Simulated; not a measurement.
Consider the redistribution: `B[SiH2][SiH](N)F` + `CO[SiH2]F` → `B[SiH2]OC` + `N[SiH](F)[SiH2]F`.

Computed with an electronic-structure code on PBE0-D4/def2-TZVP structures; ΔE is electronic, products minus reactants. CBS: MP2 limit from def2 TZ/QZ plus the TZ coupled-cluster correction, frozen cores. DFT in def2-TZVPP. One conformer a species, not always the lowest.

`B[SiH2][SiH](N)F`:

Cartesian coordinates in Å:
```
B 1.604 -1.233 -0.535
Si 0.342 -1.034 0.986
Si -0.623 1.055 0.480
N -1.365 0.952 -1.045
F 0.567 2.138 0.560
H 1.205 -1.587 -1.607
H 2.747 -0.896 -0.451
H -0.768 -2.027 1.005
H 0.967 -0.957 2.334
H -1.650 1.537 1.436
H -2.067 1.606 -1.347
H -0.961 0.446 -1.815
```

`CO[SiH2]F`:

Cartesian coordinates in Å:
```
C 0.495 1.053 0.734
O 0.292 -0.340 0.623
Si -0.406 -1.086 -0.638
F -1.971 -0.769 -0.699
H -0.413 1.547 1.090
H 1.295 1.225 1.454
H 0.785 1.496 -0.225
H -0.238 -2.535 -0.424
H 0.160 -0.591 -1.916
```

`B[SiH2]OC`:

```xyz
11

B    -0.265   -0.810   -2.251
Si    0.269    0.256   -0.646
O    -0.371   -0.381    0.733
C    -0.139    0.189    1.998
H    -0.964   -1.777   -2.197
H     0.130   -0.467   -3.328
H     1.763    0.305   -0.541
H    -0.178    1.677   -0.809
H     0.931    0.204    2.243
H    -0.520    1.216    2.053
H    -0.656   -0.412    2.748
```

`N[SiH](F)[SiH2]F`:

Cartesian coordinates in Å:
```
N 0.719 0.854 1.317
Si 0.924 -0.047 -0.106
F 1.673 -1.457 0.093
Si -1.241 -0.468 -0.916
F -2.218 -0.522 0.365
H 1.464 1.379 1.745
H -0.029 0.660 1.962
H 1.796 0.727 -1.023
H -1.374 -1.758 -1.641
H -1.715 0.632 -1.797
```

```
             level  ΔE (kJ/mol)  difference from CCSD(T)/CBS
            PBE-D4         52.4                          2.7
         r2SCAN-D4         54.2                          4.5
           PBE0-D4         51.1                          1.4
           ωB97X-V         45.2                         -4.5
            B2PLYP         47.6                         -2.1
            r2SCAN         53.7                          4.0
    MP2/def2-TZVPP         51.7                          2.0
SCS-MP2/def2-TZVPP         47.0                         -2.7
     HF/def2-QZVPP         38.4                        -11.3
     MP2/CBS(def2)         50.7                          1.0
       CCSD(T)/CBS         49.7                            0
```

Largest T1 diagnostic among the species: 0.014.

In def2-TZVPP, CCSD(T) changes the Hartree–Fock value by +12.4 kJ/mol (the triples alone add +2.5 kJ/mol) and MP2 changes it by +13.4 kJ/mol.

CCSD(T)/CBS has its own doubt, a few kJ/mol and more with outer-core shells, so smaller differences from it don't rank the levels.

Wall-clock times of runs on species here (9 to 12 atoms): PBE-D4/def2-TZVPP single point (4 runs), 2.7 to 3.7 s each; PBE0-D4/def2-TZVPP single point (4 runs), 2.9 to 5.5 s each; wB97X-V/def2-TZVPP single point (4 runs), 9 to 12 s each; MP2/def2-QZVPP single point (4 runs), 22 to 38 s each; PBE0-D4/def2-TZVP vibrational analysis (3 runs), 2.1 to 4.3 min each; CCSD(T)/def2-TZVPP single point (4 runs), 97 s to 5.8 min each. They ran on 2 to 4 threads of various Arm Neoverse and Intel Xeon processors (where recorded). Some hosts were shared, and the program was a development build.
